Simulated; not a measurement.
`[CH3][GeH2][Cl]` + `BC` → `B[CH2][GeH2][CH3]` + HCl  (formal exchange of groups at a Ge–Cl bond)

Isolated molecules relaxed with PBE0-D4/def2-TZVP; ΔE leaves out vibrations. CCSD(T)/CBS adds triple-zeta CCSD(T) − MP2 to the extrapolated MP2 energy (def2 sets, frozen cores). This one scheme is used for every species. DFT in def2-TZVPP. For Ge outer-core shells are correlated without core-valence functions, which leaves a few kJ/mol of doubt a bond. Scalar relativity is left out up to krypton. Each species was taken in one conformer, which may not be the lowest.

`[CH3][GeH2][Cl]`:

Z-matrix (Å, degrees):
```
C
Ge 1 1.940
H 1 1.090 2 109.8
H 1 1.090 2 109.8 3 120.0
H 1 1.092 2 109.9 3 -120.0
Cl 2 2.165 1 107.5 3 -59.9
H 2 1.536 1 112.8 3 56.8
H 2 1.536 1 112.8 3 -176.6
```

`BC`:

```xyz
7

B    -0.104   -0.606    0.629
C     0.113    0.405   -0.524
H    -1.124   -1.230    0.716
H     0.713   -0.737    1.495
H    -0.447    0.197   -1.437
H    -0.308    1.344   -0.121
H     1.156    0.626   -0.758
```

`B[CH2][GeH2][CH3]`:

Cartesian coordinates in Å:
```
B 1.460 -1.174 0.811
C 1.172 0.317 0.708
Ge -0.081 0.136 -0.852
C -1.878 0.637 -0.288
H 0.725 -1.893 1.431
H 2.365 -1.669 0.200
H 0.571 0.777 1.493
H 1.977 0.972 0.379
H -0.086 -1.323 -1.361
H 0.444 1.026 -1.992
H -1.892 1.676 0.043
H -2.583 0.520 -1.111
H -2.194 0.000 0.538
```

HCl:

```xyz
2

Cl   -0.227   -0.006   -0.598
H     0.227    0.006    0.598
```

```json
{"level": "r2SCAN-D4", "ΔE (kJ/mol)": "75.0"}
{"level": "B2PLYP", "ΔE (kJ/mol)": "79.3"}
{"level": "SCS-MP2/def2-QZVPP", "ΔE (kJ/mol)": "74.8"}
{"level": "CCSD/CBS(def2)", "ΔE (kJ/mol)": "73.0"}
```

Task: What does CCSD(T)/CBS give? (An estimate is asked.)

Result: The calculation gave: +68.5 kJ/mol. The listed levels differ from it by 6.5, 10.8, 6.3, 4.5 kJ/mol.

Largest T1 diagnostic among the species: 0.011.

From PBE to PBE0 (25 % exact exchange), in def2-TZVPP and without D4, ΔE moves by +4.1 kJ/mol. In def2-TZVPP, CCSD(T) changes the Hartree–Fock value by −40.2 kJ/mol (the triples alone add −4.6 kJ/mol) and MP2 changes it by −40.0 kJ/mol. The D4 term adds −6.1 kJ/mol with B3LYP and −3.5 kJ/mol with PBE0; it sums over pairs of atoms, weighted by their polarisabilities, and B3LYP, whose exchange is more repulsive, gets the larger term.

B3LYP here is the variant with VWN-RPA as its local correlation; programs differ in this.

CCSD(T)/CBS has its own doubt, a few kJ/mol and more with outer-core shells, so smaller differences from it don't rank the levels.

Wall times of runs on species here (2 to 13 atoms): PBE0-D4/def2-TZVPP single point (4 runs), 0.2 to 3.5 s each on 2 to 4 threads; r2SCAN-D4/def2-TZVPP single point (4 runs), 0.6 to 6 s each on 2 to 4 threads; CCSD(T)/def2-QZVPP single point (2 runs), 0.95 to 6.5 s each on 2 threads, plus one NVIDIA H100 GPU for one of the runs; MP2/def2-QZVPP single point (2 runs), 21 to 25 s each on 2 to 4 threads; PBE0-D4/def2-TZVP vibrational analysis (3 runs), 1.5 s to 1.7 min each on 2 threads; CCSD(T)/def2-TZVPP single point (4 runs), 0.25 s to 3.1 min each on 2 to 4 threads. The processor was Arm Neoverse V2 (where recorded). Some hosts and some GPUs were shared with other jobs. The program was a development build.
